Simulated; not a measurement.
Cost and result for the atomization energy of C$_{2}$H$_{2}$F$_{2}$OSi (`OC1=C(F)[SiH]1F`) (8 atoms, 8 bonds).

Total charge 0; spin multiplicity 1. All single points use the PBE0-D4/def2-TZVP geometry. It is one conformer, not always the lowest. Program: an electronic-structure code. All runs use 4 threads of a server CPU on a shared host. Times are those of one run each, without the atoms' runs, and a repeat can differ threefold. Electronic energies, without spin–orbit coupling; frozen cores. CCSD(T)/CBS adds CCSD(T) − MP2 in def2-TZVPP to the MP2 limit, and its time is that of the two runs behind it. T1 = 0.014. B3LYP takes the VWN-RPA correlation (the form of Gaussian; ORCA's B3LYP/G).

CCSD(T)/CBS is a level of theory with its own doubt, some kJ/mol a heavy atom from the limit and from the frozen cores, so smaller differences don't rank the functionals.

```json
{"level": "revPBE-D4/def2-TZVPP", "functions": "225", "wall time": "1.6 s"}
{"level": "BLYP-D4/def2-TZVPP", "functions": "225", "wall time": "1.8 s"}
{"level": "PBE-D4/def2-TZVPP (with forces)", "functions": "225", "wall time": "2 s"}
{"level": "BHLYP-D4/def2-TZVPP", "functions": "225", "wall time": "2.7 s"}
{"level": "B3LYP-D4/def2-TZVPP (with forces)", "functions": "225", "wall time": "3.8 s"}
{"level": "r2SCANh-D4/def2-TZVPP", "functions": "225", "wall time": "4.4 s"}
{"level": "CCSD(T)/def2-SVP", "functions": "98", "wall time": "4.8 s"}
{"level": "PBE-QIDH/def2-TZVPP", "functions": "225", "wall time": "4.8 s"}
{"level": "ωB97X-V/def2-TZVPP", "functions": "225", "wall time": "6.5 s"}
{"level": "ωB97M-V/def2-TZVPP (with forces)", "functions": "225", "wall time": "9.5 s"}
{"level": "MP2/def2-QZVPP", "functions": "415", "wall time": "15 s"}
{"level": "CCSD(T)/def2-TZVPP", "functions": "225", "wall time": "2.2 min"}
{"level": "CCSD(T)/CBS(def2)", "functions": "–", "wall time": "2.4 min"}
```

Q: What atomization energy does each give, and how far from CCSD(T)/CBS? (Estimate.)

A: Computed: 
| level | atomization (kcal/mol) | difference from CCSD(T)/CBS | per bond |
| --- | --- | --- | --- |
| revPBE-D4/def2-TZVPP | 790.7 | 5.9 | 0.7 |
| BLYP-D4/def2-TZVPP | 789.8 | 5.0 | 0.6 |
| PBE-D4/def2-TZVPP (with forces) | 820.4 | 35.6 | 4.5 |
| BHLYP-D4/def2-TZVPP | 740.3 | -44.5 | -5.6 |
| B3LYP-D4/def2-TZVPP (with forces) | 780.6 | -4.2 | -0.5 |
| r2SCANh-D4/def2-TZVPP | 782.2 | -2.6 | -0.3 |
| CCSD(T)/def2-SVP | 727.8 | -57.0 | -7.1 |
| PBE-QIDH/def2-TZVPP | 780.8 | -4.0 | -0.5 |
| ωB97X-V/def2-TZVPP | 788.1 | 3.3 | 0.4 |
| ωB97M-V/def2-TZVPP (with forces) | 788.6 | 3.8 | 0.5 |
| MP2/def2-QZVPP | 809.7 | 24.9 | 3.1 |
| CCSD(T)/def2-TZVPP | 758.5 | -26.3 | -3.3 |
| CCSD(T)/CBS(def2) | 784.8 | 0.0 | 0.0 |

In def2-TZVPP, CCSD(T) changes the Hartree–Fock value by +228.9 kcal/mol (the triples alone add +18.6 kcal/mol) and MP2 changes it by +264.2 kcal/mol; breaking electron pairs costs correlation energy, which Hartree–Fock lacks. The D4 term adds +6.3 kcal/mol with B3LYP and +3.3 kcal/mol with PBE0; it sums over pairs of atoms, weighted by their polarisabilities, and B3LYP, whose exchange is more repulsive, gets the larger term. Leaving LDA and LC-ωPBE aside and taking each functional with its dispersion term where it has one, the values spread over 80.2 kcal/mol, from BHLYP-D4 to PBE-D4. LDA lies +125.3 kcal/mol from PBE without D4, its usual overbinding.

Hardware used for the timed runs behind this: 2 to 4 threads of Arm Neoverse V1 (where recorded). Some machines were shared, and the program was a development build.
